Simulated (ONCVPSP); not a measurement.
# PBE ONCV dataset for gadolinium, fully relativistic all-electron reference.

Input for ONCVPSP 4.0.1:

```
# ATOM AND REFERENCE CONFIGURATION
# atsym  z   nc   nv     iexc    psfile
  Gd 64.00    8    6        4      upf
#
#   n    l    f
    1    0    2.00
    2    0    2.00
    2    1    6.00
    3    0    2.00
    3    1    6.00
    3    2   10.00
    4    0    2.00
    4    1    6.00
    4    2   10.00
    4    3    7.00
    5    0    2.00
    5    1    6.00
    5    2    1.00
    6    0    2.00
#
# PSEUDOPOTENTIAL AND OPTIMIZATION
# lmax
    3
#
#   l,   rc,      ep,       ncon, nbas, qcut
    0    2.55    0.00    4    8    4.70
    1    2.35    0.00    4    7    5.10
    2    1.00    0.00    4    8   17.10
    3    1.00    0.00    4    9   18.30
#
# LOCAL POTENTIAL
# lloc, lpopt,  rc(5),   dvloc0
    3    5    1.00    0.00
#
# VANDERBILT-KLEINMAN-BYLANDER PROJECTORs
# l, nproj, debl
    0    2    0.80
    1    2    3.60
    2    2    3.50
    3    0    2.10
#
# MODEL CORE CHARGE
# icmod, fcfact, rcfact
    0    0.00    0.00
#
# LOG DERIVATIVE ANALYSIS
# epsh1, epsh2, depsh
   -7.00    5.00    0.04
#
# OUTPUT GRID
# rlmax, drl
    6.00    0.01
#
# TEST CONFIGURATIONS
# ncnf
    4
# nvcnf
#   n    l    f
    6
    4    2   10.00
    4    3    7.00
    5    0    2.00
    5    1    6.00
    5    2    1.00
    6    0    1.00
#
    6
    4    2   10.00
    4    3    7.00
    5    0    2.00
    5    1    6.00
    5    2    1.00
    6    0    0.00
#
    6
    4    2   10.00
    4    3    7.00
    5    0    2.00
    5    1    6.00
    5    2    0.00
    6    0    0.00
#
    7
    4    2   10.00
    4    3    7.00
    5    0    2.00
    5    1    6.00
    5    2    0.00
    6    0    2.00
    6    1    1.00
#
```

Command:

```bash
oncvpspr.x < Gd.dat > Gd.out
```

The program printed (shortened: citation, most of the input echo, consistency checks and plot data are left out):

```
ONCVPSP  (Optimized Norm-Conservinng Vanderbilt PSeudopotential)
relativistic version 4.0.1

#   n    l    f        energy (Ha)
    1    0    2.00    -1.8393797D+03
    2    0    2.00    -3.0354898D+02
    2    1    6.00    -2.6263539D+02    -2.8820859D+02
    3    0    2.00    -6.7293508D+01
    3    1    6.00    -5.5405469D+01    -6.0651486D+01
    3    2   10.00    -4.2804548D+01    -4.3947332D+01
    4    0    2.00    -1.3555070D+01
    4    1    6.00    -9.8021181D+00    -1.0969694D+01
    4    2   10.00    -5.3342672D+00    -5.5453746D+00
    4    3    7.00    -3.0679769D-01    -3.3456050D-01
    5    0    2.00    -1.8248511D+00
    5    1    6.00    -9.5451342D-01    -1.1142939D+00
    5    2    1.00    -8.9216759D-02    -9.9038679D-02
    6    0    2.00    -1.5163731D-01

Reference configufation results
  iterations    33
  all-electron total energy (Ha)   -1.12800946D+04

Begin loop to  construct optimized pseudo wave functions
and semi-local pseudopoentials for all angular momenta

Calculating optimized projector #   1

 for l=   0

    Fraction of norm inside rc  0.987167
    Optimizing pswf for qcut=   4.70 a_B^-1,  ecut=  11.02 Ha
    Residual kinetic energy error=  1.39D-06 Ha

    Energy error per electron        Cutoff
         Ha          eV             Ha
         0.01000     0.27211        2.88
         0.00100     0.02721        4.22
         0.00010     0.00272        8.08
         0.00001     0.00027        9.62

Calculating optimized projector #   2

 for l=   0

    Fraction of norm inside rc  0.127413
    Optimizing pswf for qcut=   4.70 a_B^-1,  ecut=  11.02 Ha
    Residual kinetic energy error=  7.61D-06 Ha

    Energy error per electron        Cutoff
         Ha          eV             Ha
         0.01000     0.27211        2.38
         0.00100     0.02721        5.69
         0.00010     0.00272        8.78
         0.00001     0.00027       11.36

   Wellstate for l =  1  n =  8 kap= -2
     eigenvalue =   2.6455
     asymptotic potential =   3.1455
     half-point radius =  4.4377

Calculating optimized projector #   1

 for l=   1

    Fraction of norm inside rc  0.903899
    Optimizing pswf for qcut=   5.11 a_B^-1,  ecut=  13.03 Ha
    Residual kinetic energy error=  3.26D-06 Ha

    Energy error per electron        Cutoff
         Ha          eV             Ha
         0.01000     0.27211        5.13
         0.00100     0.02721        6.62
         0.00010     0.00272        7.88
         0.00001     0.00027       10.74

Calculating optimized projector #   2

 for l=   1

    Fraction of norm inside rc  0.153046
    Optimizing pswf for qcut=   5.11 a_B^-1,  ecut=  13.03 Ha
    Residual kinetic energy error=  2.37D-04 Ha

    Energy error per electron        Cutoff
         Ha          eV             Ha
         0.01000     0.27211        5.88
         0.00100     0.02721        7.68
         0.00010     0.00272       20.62
         0.00001     0.00027       36.20

   Wellstate for l =  1  n =  8 kap=  1
     eigenvalue =   2.4857

Calculating optimized projector #   1

 for l=   1

    Fraction of norm inside rc  0.933291
    Optimizing pswf for qcut=   5.11 a_B^-1,  ecut=  13.03 Ha
    Residual kinetic energy error=  3.86D-07 Ha

    Energy error per electron        Cutoff
         Ha          eV             Ha
         0.01000     0.27211        6.10
         0.00100     0.02721        7.95
         0.00010     0.00272        9.41
         0.00001     0.00027       10.76

Calculating optimized projector #   2

 for l=   1

    Fraction of norm inside rc  0.159864
    Optimizing pswf for qcut=   5.11 a_B^-1,  ecut=  13.03 Ha
    Residual kinetic energy error=  1.46D-04 Ha

    Energy error per electron        Cutoff
         Ha          eV             Ha
         0.01000     0.27211        6.41
         0.00100     0.02721        7.69
         0.00010     0.00272       17.13
         0.00001     0.00027       35.52

Calculating optimized projector #   1

 for l=   2

    Fraction of norm inside rc  0.919058
    Optimizing pswf for qcut=  17.12 a_B^-1,  ecut= 146.47 Ha
    Residual kinetic energy error=  1.33D-07 Ha

    Energy error per electron        Cutoff
         Ha          eV             Ha
         0.01000     0.27211       85.01
         0.00100     0.02721      102.00
         0.00010     0.00272      116.58
         0.00001     0.00027      128.32

Calculating optimized projector #   2

 for l=   2

    Fraction of norm inside rc  0.024454
    Optimizing pswf for qcut=  17.12 a_B^-1,  ecut= 146.47 Ha
    Residual kinetic energy error=  2.21D-08 Ha

    Energy error per electron        Cutoff
         Ha          eV             Ha
         0.01000     0.27211       63.07
         0.00100     0.02721       84.75
         0.00010     0.00272      102.95
         0.00001     0.00027      118.39

Calculating optimized projector #   1

 for l=   2

    Fraction of norm inside rc  0.926065
    Optimizing pswf for qcut=  17.12 a_B^-1,  ecut= 146.47 Ha
    Residual kinetic energy error=  1.55D-07 Ha

    Energy error per electron        Cutoff
         Ha          eV             Ha
         0.01000     0.27211       86.37
         0.00100     0.02721      103.41
         0.00010     0.00272      117.68
         0.00001     0.00027      129.10

Calculating optimized projector #   2

 for l=   2

    Fraction of norm inside rc  0.026611
    Optimizing pswf for qcut=  17.12 a_B^-1,  ecut= 146.47 Ha
    Residual kinetic energy error=  3.24D-08 Ha

    Energy error per electron        Cutoff
         Ha          eV             Ha
         0.01000     0.27211       65.32
         0.00100     0.02721       86.92
         0.00010     0.00272      105.26
         0.00001     0.00027      120.32

Calculating optimized projector #   1

 for l=   3

    Fraction of norm inside rc  0.701715
    Optimizing pswf for qcut=  18.29 a_B^-1,  ecut= 167.21 Ha
    Residual kinetic energy error=  2.30D-06 Ha

    Energy error per electron        Cutoff
         Ha          eV             Ha
         0.01000     0.27211      115.79
         0.00100     0.02721      133.15
         0.00010     0.00272      146.71
         0.00001     0.00027      157.81

Calculating optimized projector #   1

 for l=   3

    Fraction of norm inside rc  0.710834
    Optimizing pswf for qcut=  18.29 a_B^-1,  ecut= 167.21 Ha
    Residual kinetic energy error=  1.94D-06 Ha

    Energy error per electron        Cutoff
         Ha          eV             Ha
         0.01000     0.27211      116.21
         0.00100     0.02721      133.54
         0.00010     0.00272      146.99
         0.00001     0.00027      157.97

Construct Vanderbilt / Kleinmman-Bylander projectors

B matrix Hermiticity error, ll=  0  kap= -1
   1   2    1.3766D-04

  Orthonormal projector coefficients  3.1569E+01  9.6100E-01

B matrix Hermiticity error, ll=  1  kap= -2
   1   2    3.0928D-04

  Orthonormal projector coefficients  2.2117E+01  9.7655E-01

B matrix Hermiticity error, ll=  1  kap=  1
   1   2    3.4733D-04

  Orthonormal projector coefficients  2.3209E+01  9.9225E-01

B matrix Hermiticity error, ll=  2  kap= -3
   1   2    1.0220D-03

  Orthonormal projector coefficients  1.2003E+01 -4.4115E+00

B matrix Hermiticity error, ll=  2  kap=  2
   1   2    1.1102D-03

  Orthonormal projector coefficients  1.1514E+01 -4.2967E+00

 Orthonormal scalar projector coefficients, l =  1
  2.2469E+01  9.8317E-01  1.0246E-02  4.4208E-04

 Orthonormal spin-orbit projector coefficients, l =  1
 -1.2015E+00  4.0167E-01  7.2769E-02 -1.1397E-02

 Orthonormal scalar projector coefficients, l =  2
  1.1807E+01 -4.3647E+00 -5.6429E-04  1.7762E-05

 Orthonormal spin-orbit projector coefficients, l =  2
  2.0911E-01 -7.9695E-02  2.0860E-02 -6.6039E-04

 Orthonormal scalar projector coefficients, l =  3

 Orthonormal spin-orbit projector coefficients, l =  3

Pseudoatom total energy -386.887541

Diagnostic tests using Vanderbilt-Kleinman-Bylander pseudopotentials
  relativistic with J = L +/- 1/2 projectors

   l  kap   rcore       rmatch      e in        delta e    norm test   slope test

   0  -1   2.5603722   2.6381106  -1.8248511   0.0000006   1.0001220   1.0001081
   0  -1   2.5603722   2.6381106  -0.1516373   0.0000004   1.0000190   1.0000158

   1  -2   2.3546771   2.4261702  -0.9545134  -0.0000006   1.0000746   1.0000787
   1   1   2.3546771   2.4261702  -1.1142939   0.0000004   1.0000896   1.0000872
   1  -2   2.3546771   2.4261702   2.6454866   0.0000209   1.0001626   1.0001626
   1   1   2.3546771   2.4261702   2.6045252   0.0000145   1.0001574   1.0001574

   2  -3   1.0009678   1.0313594  -5.3342672  -0.0000763   1.0005707   1.0006358
   2   2   1.0009678   1.0313594  -5.5453746  -0.0000340   1.0006202   1.0006216
   2  -3   1.0009678   1.0313594  -0.0892168   0.0000261   1.0002108   1.0001886
   2   2   1.0009678   1.0313594  -0.0990387   0.0000880   1.0004682   1.0004456

   3  -4   1.0009678   1.0313594  -0.3067977  -0.0117609   1.0020159   0.9917095
   3   3   1.0009678   1.0313594  -0.3345605   0.0160019   0.9972518   1.0108195

Diagnostic tests using Vanderbilt-Kleinman-Bylander pseudopotentials
  relativistic with scalar and spin-orbit non-local projectors

   l  kap   rcore       rmatch      e in        delta e    norm test   slope test

   0  -1   2.5603722   2.6381106  -1.8248511   0.0000006   1.0001220   1.0001081
   0  -1   2.5603722   2.6381106  -0.1516373   0.0000004   1.0000190   1.0000158

   1  -2   2.3546771   2.4261702  -0.9545134  -0.0001858   1.0000673   0.9999200
   1   1   2.3546771   2.4261702  -1.1142939  -0.0001281   1.0000442   0.9999574
   1  -2   2.3546771   2.4261702   2.6454866  -0.0013526   1.0007299   1.0007299
   1   1   2.3546771   2.4261702   2.6045252  -0.0018207   1.0008074   1.0008074

   2  -3   1.0009678   1.0313594  -5.3342672   0.0001137   1.0005599   1.0006515
   2   2   1.0009678   1.0313594  -5.5453746   0.0001542   1.0006104   1.0006366
   2  -3   1.0009678   1.0313594  -0.0892168   0.0000278   1.0002291   1.0001931
   2   2   1.0009678   1.0313594  -0.0990387   0.0000895   1.0004819   1.0004488

   3  -4   1.0009678   1.0313594  -0.3067977  -0.0117609   1.0020159   0.9917095
   3   3   1.0009678   1.0313594  -0.3345605   0.0160019   0.9972518   1.0108195

Ghost test for J = L + 1/2

 Testing for bound ghosts
   n   l    E NL Schr. Eq   E Basis Diag.   E Cutoff

       0                      -23.460621     40.54  WARNING - GHOST(-)
   1   0       -1.824851       -1.819486     40.54
   2   0       -0.151637       -0.141657     40.54

       1                      -11.440420     40.45  WARNING - GHOST(-)
   2   1       -0.954514       -0.953187     40.45

   3   2       -5.334343       -5.334337    345.81
   4   2       -0.089191        0.250787    345.81

 Testing for highly-localized positive-energy ghosts
       l    <radius>/rc     E Basis Diag.   E Cutoff

       0        0.921447        0.917424     40.54  WARNING - GHOST(+)

Ghost test for J = L - 1/2

 Testing for bound ghosts
   n   l    E NL Schr. Eq   E Basis Diag.   E Cutoff

       0                      -23.460621     40.54  WARNING - GHOST(-)
   1   0       -1.824851       -1.819486     40.54
   2   0       -0.151637       -0.141657     40.54

       1                      -10.099555     40.45  WARNING - GHOST(-)
   2   1       -1.114294       -1.112533     40.45

   3   2       -5.545409       -5.545401    345.81
   4   2       -0.098951        0.222056    345.81

 Testing for highly-localized positive-energy ghosts
       l    <radius>/rc     E Basis Diag.   E Cutoff

       0        0.921447        0.917424     40.54  WARNING - GHOST(+)

Test configuration 0

   n   l kap    f        eae           eps        diff
   1   0  -1  2.0000-1839.37969700
   2   0  -1  2.0000 -303.54898343
   2   1  -2  4.0000 -262.63539484
   2   1   1  2.0000 -288.20858810
   3   0  -1  2.0000  -67.29350758
   3   1  -2  4.0000  -55.40546920
   3   1   1  2.0000  -60.65148618
   3   2  -3  6.0000  -42.80454760
   3   2   2  4.0000  -43.94733169
   4   0  -1  2.0000  -13.55507012
   4   1  -2  4.0000   -9.80211810
   4   1   1  2.0000  -10.96969374
   4   2  -3  6.0000   -5.33426720   -5.33434347   -7.63E-05
   4   2   2  4.0000   -5.54537457   -5.54540860   -3.40E-05
   4   3  -4  4.0000   -0.30679769   -0.31855857   -1.18E-02
   4   3   3  3.0000   -0.33456050   -0.31855857    1.60E-02
   5   0  -1  2.0000   -1.82485115   -1.82485054    6.02E-07
   5   1  -2  4.0000   -0.95451342   -0.95451403   -6.11E-07
   5   1   1  2.0000   -1.11429394   -1.11429357    3.72E-07
   5   2  -3  0.6000   -0.08921676   -0.08919068    2.61E-05
   5   2   2  0.4000   -0.09903868   -0.09895063    8.80E-05
   6   0  -1  2.0000   -0.15163731   -0.15163689    4.16E-07

    Total energies and differences
      AE_ref= -1.12800946E+04  AE_tst= -1.12800946E+04  dif=  0.00E+00
      PS_ref= -3.86887541E+02  PS_tst= -3.86887541E+02  dif= -1.65E-12
      PSP excitation error=  1.65E-12

Test configuration 1

   n   l kap    f        eae           eps        diff
   1   0  -1  2.0000-1839.61407494
   2   0  -1  2.0000 -303.78208474
   2   1  -2  4.0000 -262.86854939
   2   1   1  2.0000 -288.44181557
   3   0  -1  2.0000  -67.52623550
   3   1  -2  4.0000  -55.63820015
   3   1   1  2.0000  -60.88423733
   3   2  -3  6.0000  -43.03727104
   3   2   2  4.0000  -44.18006096
   4   0  -1  2.0000  -13.78787383
   4   1  -2  4.0000  -10.03493986
   4   1   1  2.0000  -11.20249982
   4   2  -3  6.0000   -5.56705290   -5.56820491   -1.15E-03
   4   2   2  4.0000   -5.77816034   -5.77929954   -1.14E-03
   4   3  -4  4.0000   -0.53939575   -0.55190764   -1.25E-02
   4   3   3  3.0000   -0.56718028   -0.55190764    1.53E-02
   5   0  -1  2.0000   -2.05767738   -2.05792508   -2.48E-04
   5   1  -2  4.0000   -1.18697131   -1.18688023    9.11E-05
   5   1   1  2.0000   -1.34697508   -1.34694057    3.45E-05
   5   2  -3  0.6000   -0.30413017   -0.30400680    1.23E-04
   5   2   2  0.4000   -0.31562183   -0.31542518    1.97E-04
   6   0  -1  1.0000   -0.34079711   -0.34081506   -1.80E-05

    Total energies and differences
      AE_ref= -1.12800946E+04  AE_tst= -1.12798504E+04  dif=  2.44E-01
      PS_ref= -3.86887541E+02  PS_tst= -3.86643282E+02  dif=  2.44E-01
      PSP excitation error= -8.77E-06

Test configuration 2

   n   l kap    f        eae           eps        diff
   1   0  -1  2.0000-1839.89023178
   2   0  -1  2.0000 -304.05632364
   2   1  -2  4.0000 -263.14287958
   2   1   1  2.0000 -288.71626408
   3   0  -1  2.0000  -67.79951100
   3   1  -2  4.0000  -55.91148043
   3   1   1  2.0000  -61.15756560
   3   2  -3  6.0000  -43.31059897
   3   2   2  4.0000  -44.45340582
   4   0  -1  2.0000  -14.06130433
   4   1  -2  4.0000  -10.30844325
   4   1   1  2.0000  -11.47595020
   4   2  -3  6.0000   -5.84055771   -5.84383411   -3.28E-03
   4   2   2  4.0000   -6.05165514   -6.05497887   -3.32E-03
   4   3  -4  4.0000   -0.81238200   -0.82640230   -1.40E-02
   4   3   3  3.0000   -0.84021784   -0.82640230    1.38E-02
   5   0  -1  2.0000   -2.33078311   -2.33145342   -6.70E-04
   5   1  -2  4.0000   -1.45791816   -1.45772180    1.96E-04
   5   1   1  2.0000   -1.61887001   -1.61881668    5.33E-05
   5   2  -3  0.6000   -0.55216477   -0.55191345    2.51E-04
   5   2   2  0.4000   -0.56536701   -0.56503183    3.35E-04
   6   0  -1  0.0000   -0.55216565   -0.55216565    0.00E+00

    Total energies and differences
      AE_ref= -1.12800946E+04  AE_tst= -1.12794058E+04  dif=  6.89E-01
      PS_ref= -3.86887541E+02  PS_tst= -3.86198605E+02  dif=  6.89E-01
      PSP excitation error= -6.18E-05

Test configuration 3

psatom_r: WARNING lschvkbb convergence error n,l,kap,iter=   4   2  -3

ea(ii),et,emin,emax -9.713121E-02 -1.068443E-01 -1.068443E-01 -1.068443E-01

psatom_r: WARNING lschvkbb convergence error n,l,kap,iter=   3   2  -3

ea(ii),et,emin,emax -5.356557E+00 -4.820902E+00 -4.820902E+00 -4.820902E+00

psatom_r: WARNING lschvkbb convergence error n,l,kap,iter=   4   3  -4

ea(ii),et,emin,emax -3.406228E-01 -3.065605E-01 -3.065605E-01 -3.065605E-01

psatom_r: WARNING lschvkbb convergence error n,l,kap,iter=   1   0  -1

ea(ii),et,emin,emax -1.846711E+00 -1.662040E+00 -1.662040E+00 -1.662040E+00

psatom_r: WARNING lschvkbb convergence error n,l,kap,iter=   2   1  -2

ea(ii),et,emin,emax -9.759425E-01 -8.783482E-01 -8.783482E-01 -8.783482E-01

psatom_r: WARNING lschvkbb convergence error n,l,kap,iter=   4   2  -3

ea(ii),et,emin,emax -9.713121E-02 -8.741809E-02 -8.741809E-02 -8.741809E-02

psatom_r: WARNING lschvkbb convergence error n,l,kap,iter=   2   0  -1

ea(ii),et,emin,emax -1.672900E-01 -1.505610E-01 -1.505610E-01 -1.505610E-01
run_config_r: WARNING for fully non-local PS atom,
 WARNING no output for configuration 4

Test configuration 4

   n   l kap    f        eae           eps        diff
   1   0  -1  2.0000-1839.49534238
   2   0  -1  2.0000 -303.66771035
   2   1  -2  4.0000 -262.75406310
   2   1   1  2.0000 -288.32714051
   3   0  -1  2.0000  -67.41024023
   3   1  -2  4.0000  -55.52219724
   3   1   1  2.0000  -60.76828916
   3   2  -3  6.0000  -42.92171967
   3   2   2  4.0000  -44.06454790
   4   0  -1  2.0000  -13.67223079
   4   1  -2  4.0000   -9.91964050
   4   1   1  2.0000  -11.08699013
   4   2  -3  6.0000   -5.45235831   -5.45122871    1.13E-03
   4   2   2  4.0000   -5.66337486   -5.66221800    1.16E-03
   4   3  -4  4.0000   -0.42446914   -0.43526360   -1.08E-02
   4   3   3  3.0000   -0.45232107   -0.43526360    1.71E-02
   5   0  -1  2.0000   -1.94322664   -1.94154960    1.68E-03
   5   1  -2  4.0000   -1.06566234   -1.06513478    5.28E-04
   5   1   1  2.0000   -1.22827904   -1.22753839    7.41E-04
   5   2  -3  0.0000   -0.16603557   -0.35791159   -1.92E-01
   5   2   2  0.0000   -0.17808319   -0.37073624   -1.93E-01
   6   0  -1  2.0000   -0.19989044   -0.19969665    1.94E-04
   6   1  -2  0.6667   -0.07706736   -0.07715847   -9.11E-05
   6   1   1  0.3333   -0.08886990   -0.08901574   -1.46E-04

    Total energies and differences
      AE_ref= -1.12800946E+04  AE_tst= -1.12800286E+04  dif=  6.60E-02
      PS_ref= -3.86887541E+02  PS_tst= -3.86821773E+02  dif=  6.58E-02
      PSP excitation error=  2.23E-04
```

Note: ghosts flagged at negative energy: s at -638.4 eV, p3/2 at -311.3 eV, p1/2 at -274.8 eV; GHOST(+) flagged for s at 25.0 eV. A true bound ghost makes a file unfit for plane-wave use. The potential misses its own reference levels by up to 0.4 eV.

The run took about 11 s on one core of a shared server CPU.
